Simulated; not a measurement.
Reaction (formal exchange of groups at the Si–C bond): `NC[SiH3]` + `C[S][AlH][F]` → `C[S][Al]([F])[SiH3]` + CH₃NH₂

Program: an electronic-structure code. Geometries: PBE0-D4/def2-TZVP. ΔE: electronic, gas phase. CBS: MP2 limit from def2 TZ/QZ plus the TZ coupled-cluster correction, frozen cores. This one scheme is used for every species. Functionals use def2-TZVPP. B3LYP here is the variant with VWN-RPA as its local correlation; programs differ in this. Each species was taken in one conformer, which may not be the lowest.

`NC[SiH3]`:

Cartesian coordinates in Å:
```
N 0.973 -1.155 0.105
C 0.208 -0.175 -0.658
Si -0.952 0.772 0.485
H 1.563 -0.699 0.790
H 1.581 -1.696 -0.497
H -0.418 -0.704 -1.383
H 0.814 0.540 -1.238
H -0.164 1.382 1.594
H -1.976 -0.129 1.071
H -1.629 1.864 -0.268
```

`C[S][AlH][F]`:

Cartesian coordinates in Å:
```
C 0.381 0.765 1.075
S 0.697 0.859 -0.719
Al -0.417 -0.874 -1.363
F -0.443 -1.232 -2.970
H -0.244 -0.089 1.339
H 1.336 0.678 1.592
H -0.119 1.680 1.390
H -1.191 -1.787 -0.343
```

`C[S][Al]([F])[SiH3]`:

```xyz
11

C    -0.039   -2.004   -0.639
S    -0.795   -1.822    1.009
Al   -0.594    0.305    1.360
F    -1.172    0.847    2.809
Si    0.402    1.937   -0.163
H     0.265   -1.047   -1.064
H     0.835   -2.648   -0.555
H    -0.767   -2.468   -1.303
H     0.620    1.383   -1.528
H     1.722    2.387    0.360
H    -0.479    3.131   -0.287
```

CH₃NH₂:

Z-matrix (Å, degrees):
```
C
N 1 1.453
H 1 1.092 2 109.4
H 1 1.100 2 115.4 3 -121.6
H 1 1.092 2 109.4 3 116.8
H 2 1.012 1 110.6 3 62.6
H 2 1.012 1 110.6 3 -179.3
```

```
             level  ΔE (kJ/mol)  difference from CCSD(T)/CBS
            PBE-D4        -35.3                        -11.4
         r2SCAN-D4        -27.7                         -3.8
           ωB97X-V        -22.7                          1.2
              PBE0        -32.3                         -8.4
             B3LYP        -24.9                         -1.0
    MP2/def2-TZVPP        -17.6                          6.3
    MP2/def2-QZVPP        -17.0                          6.9
SCS-MP2/def2-QZVPP        -16.6                          7.3
     MP2/CBS(def2)        -16.9                          7.0
    CCSD/CBS(def2)        -22.8                          1.1
       CCSD(T)/CBS        -23.9                            0
```

Largest T1 diagnostic among the species: 0.013.

CCSD(T)/CBS has its own doubt, a few kJ/mol and more with outer-core shells, so smaller differences from it don't rank the levels.

Wall-clock times of runs on species here (7 to 11 atoms): PBE-D4/def2-TZVPP single point (4 runs), 1.1 to 3 s each on 2 to 4 threads; r2SCAN-D4/def2-TZVPP single point (4 runs), 2.1 to 6.5 s each on 2 to 4 threads; wB97X-V/def2-TZVPP single point (4 runs), 3.4 to 10 s each on 2 to 4 threads; MP2/def2-QZVPP single point (3 runs), 4.9 to 27 s each on 2 to 4 threads; PBE0-D4/def2-TZVP relaxation (4 runs), 4.4 to 48 s each on 2 to 4 threads; PBE0-D4/def2-TZVP vibrational analysis (3 runs), 25 to 81 s each on 2 threads. They ran on Arm Neoverse V1 or Arm Neoverse V2 (where recorded). Some hosts were shared, and the program was a development build.
